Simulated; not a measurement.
Total energies of trans-MnBr2(acac)2 (C10H14Br2MnO4) from the program at PBE0-D4/def2-TZVP, gas phase (1 Eh = 27.2114 eV = 2625.5 kJ/mol). The reference geometry is relaxed at PBE-D4/def2-SVP.

```csv
state,geometry,energy (Eh)
charge 0 quartet,reference,-6988.58286
charge 1 quintet,reference,-6988.27618
charge -1 quintet,reference,-6988.68156
charge -1 quintet,relaxed at PBE-D4/def2-SVP,-6988.70046
free Mn atom (sextet),–,-1150.76166
free Br atom (doublet),–,-2573.81189
free O atom (triplet),–,-75.01860
free C atom (triplet),–,-37.80537
free H atom (doublet),–,-0.50104
```

Single mean-field runs in def2-TZVP are fitted with def2-universal-jkfit.

Question: Work out the vertical ionisation energy to the quintet.

Answer: E(charge 1 quintet) − E(charge 0 quartet) = -6988.27618 − (-6988.58286) = 0.30668 Eh = 8.35 eV. For comparison, −ε of the highest occupied level of the spin that leaves is 6.97 eV at this level, 1.38 eV less.

Question: Work out the vertical electron affinity, to the quintet.

Answer: E(charge 0 quartet) − E(charge -1 quintet) = -6988.58286 − (-6988.68156) = 0.09870 Eh = 2.69 eV. The basis lacks diffuse functions, which makes affinities too small.

Question: Give the fundamental gap IE − EA, the Mulliken electronegativity (IE + EA)/2 and the hardness (IE − EA)/2.

Answer: From the values in Eh: IE − EA = 0.30668 − 0.09870 = 0.20798 Eh = 5.66 eV; (IE + EA)/2 = 5.52 eV; (IE − EA)/2 = 2.83 eV.

Question: How much does the charge -1 quintet relax, and what is the adiabatic electron affinity?

Answer: Relaxation: -6988.68156 − (-6988.70046) = 0.01890 Eh = 0.51 eV. Adiabatic electron affinity: 0.11760 Eh = 3.20 eV, without zero-point energy. 

Question: What is the binding energy per atom against free atoms?

Answer: Atoms: 1 × (-1150.76166) + 2 × (-2573.81189) + 4 × (-75.01860) + 10 × (-37.80537) + 14 × (-0.50104) = -6983.52810 Eh. Binding: -6983.52810 − (-6988.58286) = 5.05476 Eh = 137.55 eV, or 4.44 eV for each of 31 atoms (no zero-point energy, no counterpoise term).

At PBE0-D4/def2-TZVP the charge 0 quartet is spin-contaminated (final ⟨S²⟩ up to 3.91, 3.75 for a pure state). At PBE0-D4/def2-TZVP the charge 1 quintet is spin-contaminated (final ⟨S²⟩ up to 6.13, 6.00 for a pure state).   The doublet lies 1.17 eV above the quartet at this level but is left out (at the level of its geometry, ⟨S²⟩ 1.74, where a pure state has 0.75).

Time and hardware: 4 timed runs behind this (PBE0-D4/def2-TZVP single point; inputs of 31 atoms) took 15 to 22 s of wall time each, on one NVIDIA H100 GPU, with 2 threads of AMD EPYC 7R13. Launch command: `dft run in.yaml --threads 2 --pin off --events-out ev --progress --plain --max-ram 32768MiB --backend cuda --devices 0, --max-vram 18GiB`. The hosts and some GPUs were shared with other jobs. The program was a development build.
